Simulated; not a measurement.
Saddle point of C$_{2}$H$_{6}$OSi, closed shell (C₂H₆OSi (CC(=O)[SiH3]) → C₂H₆OSi (CC(O)=[SiH2]); bonds formed: H1–O5; bonds broken: H1–Si2), PBE0-D4/def2-TZVP structure:

H1  (-1.025, 1.277, -1.237)
Si2  (0.679, 1.588, -0.480)
C3  (-0.375, -0.034, -0.186)
C4  (-0.272, -1.307, 0.548)
O5  (-1.411, 0.192, -0.866)
H6  (1.006, 2.063, 0.913)
H7  (2.022, 1.074, -0.936)
H8  (-0.112, -1.084, 1.607)
H9  (-1.146, -1.946, 0.419)
H10  (0.634, -1.824, 0.218)
(Å)

Energies are electronic, without zero-point energy. Barriers and step energies count from the start structure reached by relaxing down the imaginary mode; all methods use the PBE0-D4 structures, on which another method's saddle can fall below an end. Computed with an electronic-structure code (basis: def2-TZVPP, with def2-QZVPP for the basis limit); correlated methods freeze the cores. B3LYP uses VWN-RPA correlation. Extrapolation: Hartree–Fock as exp(−7.88 √X), correlation as X^−2.97.

```tsv
method	barrier (kJ/mol)	step energy (kJ/mol)
SPW92	?	73.5
PBE-D4	?	94.7
BLYP-D4	220.6	105.6
r2SCAN-D4	223.6	101.8
B97M-V	227.8	103.3
PBE0-D4	222.9	105.1
B3LYP-D4	234.4	113.2
r2SCAN0-D4	235.0	109.1
BHLYP-D4	256.2	127.8
CAM-B3LYP-D4	240.3	123.3
wB97X-V	243.2	131.8
wB97M-V	233.6	119.8
B2PLYP	?	116.6
PBE-QIDH	239.0	114.2
RPA on PBE	235.6	113.4
HF	295.7	165.4
MP2	244.7	114.9
CCSD	251.1	122.2
CCSD(T)	240.1	112.0
```

(1) Fill in the withheld barriers. (Judge from chemistry; the value comes from the calculation.)

No T1 diagnostic of these runs exceeds 0.018. The restricted Hartree–Fock reference is unstable towards an unrestricted one at one or more of these structures. The start structure is not quite a true minimum (one mode of 27i cm⁻¹).

Results:

(1) The calculation gives: PBE-D4 204.2; B2PLYP 240.6; SPW92 180.4 kJ/mol. Each is the energy of the saddle less that of the start structure, by the same method.

For comparison, the barrier by CCSD(T) at an estimated basis limit (MP2 extrapolated from triple and quadruple zeta, plus CCSD(T) − MP2 in triple zeta) is 240.8 kJ/mol.

For scale, one of the runs: CCSD(T)/def2-TZVPP, 219 basis functions (an equivalent command: `dft run in.yaml --threads 4`). Hardware: 4 CPU threads, shared host. Wall time 52 s; peak host memory 3.4 GiB.
